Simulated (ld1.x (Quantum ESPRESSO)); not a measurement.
## Building the RRKJ potential for Bi (LDA (PZ), scalar-relativistic).

| Quantity | Value |
| --- | --- |
| Element | Bi |
| Generator | ld1.x (Quantum ESPRESSO) 7.5 |
| Type | norm-conserving RRKJ (Kleinman–Bylander form) |
| Functional | LDA (PZ) |
| Relativity | scalar-relativistic |
| Frozen core | [Xe] 4f14 5d10 |
| Valence charge | 5 |
| Reference configuration | 6s2 6p3 |
| Partial waves | 6s (bound): rc 1.65 bohr; 6p (bound): rc 2.10 bohr; 6d channel at 0.1 Ry: rc 2.20 bohr |
| Local potential | the d channel |
| Core correction | Bessel-smoothed model core inside 1.20 bohr |
| rho0 | 0.005 |

Calculated quality:

* Cutoffs needed: 25 Ry and 40 Ry (the cutoffs (Ry, on a coarse ladder) from which the occupation-weighted sum of valence levels, in a spherical-Bessel basis at the reference potential, stays within 10 and 1 mRy of its value at 400 Ry)
* Ghost test: ghost states, extra bound levels that the all-electron valence spectrum of the same l lacks: s at -409.4 eV, p at -193.6 eV; a true bound ghost makes a file unfit for plane-wave use (spherical-Bessel basis up to 400 Ry, 20 bohr box)
* Configuration tests: 2 of 9 tests not solved or not reliable; not counted: 6s2 6p0 (solver errors, printed error -18.5 eV); 6s1 6p0 (solver errors, printed error -7.6 eV)

Generation and tests took about 1.8 s on one core of a shared server CPU.
